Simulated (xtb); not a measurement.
xtb input (GFN-FF):

```bash
xtb mol.xyz --gfnff --opt tight --chrg 0 --uhf 2
```
mol.xyz:
```
2

Ga    -0.00000000    -0.00000000    -0.80876693
P      0.00000000     0.00000000     1.67145166
```

End of the output:

```
         :::::::::::::::::::::::::::::::::::::::::::::::::::::
         ::                     SUMMARY                     ::
         :::::::::::::::::::::::::::::::::::::::::::::::::::::
         :: total energy              -0.070420626407 Eh    ::
         :: gradient norm              0.000063838492 Eh/a0 ::
         ::.................................................::
         :: bond energy               -0.074026297152 Eh    ::
         :: angle energy               0.000000000000 Eh    ::
         :: torsion energy             0.000000000000 Eh    ::
         :: repulsion energy           0.004668153567 Eh    ::
         :: electrostat energy        -0.000339888029 Eh    ::
         :: dispersion energy         -0.000722594792 Eh    ::
         :: HB energy                  0.000000000000 Eh    ::
         :: XB energy                  0.000000000000 Eh    ::
         :: bonded atm energy          0.000000000000 Eh    ::
         :: external energy            0.000000000000 Eh    ::
         :: add. restraining           0.000000000000 Eh    ::
         :: total charge              -0.000000000000 e     ::
         :::::::::::::::::::::::::::::::::::::::::::::::::::::

           -------------------------------------------------
          |                Property Printout                |
           -------------------------------------------------

molecular dipole:
                 x           y           z       tot (Debye)
 q only:        0.000       0.000      -0.104       0.263
           -------------------------------------------------
          |                Geometry Summary                 |
           -------------------------------------------------

      molecular mass/u    :      100.6968281
   center of mass at/Å    :        0.0000000       0.0000000       0.0053022
  moments of inertia/u·Å² :        0.0000000E+00   0.1051525E+03   0.1051525E+03
rotational constants/cm⁻¹ :             Infinity   0.1603161E+00   0.1603161E+00

 * 1 selected distances

     #   Z          #   Z                                           value/Å
     0   0          0   0                                         0.0000000 (max)

 * 0 distinct bonds (by element types)

   Z      Z             #   av. dist./Å        max./Å        min./Å

optimized geometry written to: xtbopt.xyz

           -------------------------------------------------
          | TOTAL ENERGY               -0.070420626407 Eh   |
          | GRADIENT NORM               0.000063838492 Eh/α |
           -------------------------------------------------
########################################################################
[WARNING] Runtime exception occurred
-1- gfnff_setup: Could not read topology file.
########################################################################

------------------------------------------------------------------------
------------------------------------------------------------------------
 total:
 SCF:
 ANC optimizer:
```
